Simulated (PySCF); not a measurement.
**Po⁺ (polonium, charge +1): PBE0 calculation**

Configuration: [Xe] 4f14 5d10 6s2 6p3, high-spin 4S determinant. Computed with PySCF 2.14 in aug-cc-pVDZ-PP with ECP60MDF (5s4p3d, 32 functions), with a scalar-relativistic core potential.

- Total energy: -237.4866 hartree
- One-electron energy: -405.2087 hartree
- Hartree (Coulomb) energy: 185.7854 hartree
- Exchange-correlation energy: -18.0634 hartree
- ⟨S²⟩: 3.7516
- ⟨L²⟩: 0.000
- Sum of ⟨r⟩: 31.10 bohr
- Sum of ⟨r²⟩: 55.61 bohr²

```tsv
shell	electrons	mean orbital energy (hartree)	rms radius, mean of both spins (bohr)
5s α	1	-6.86037	0.871
5s β	1	-6.84781	0.871
5p α	3	-4.44595	0.988
5p β	3	-4.43550	0.988
5d α	5	-1.62830	1.26
5d β	5	-1.61127	1.26
6s α	1	-1.01729	2.15
6s β	1	-0.90914	2.15
6p α	3	-0.55178	2.77
```

Energies and moments cover only the electrons outside the core potential. Spin-orbit coupling, which splits the p, d and f shells strongly at this Z, is absent. Spin-orbit coupling is strong in this species (close to jj coupling), so the high-spin LS determinant is a model state, not a physical level.
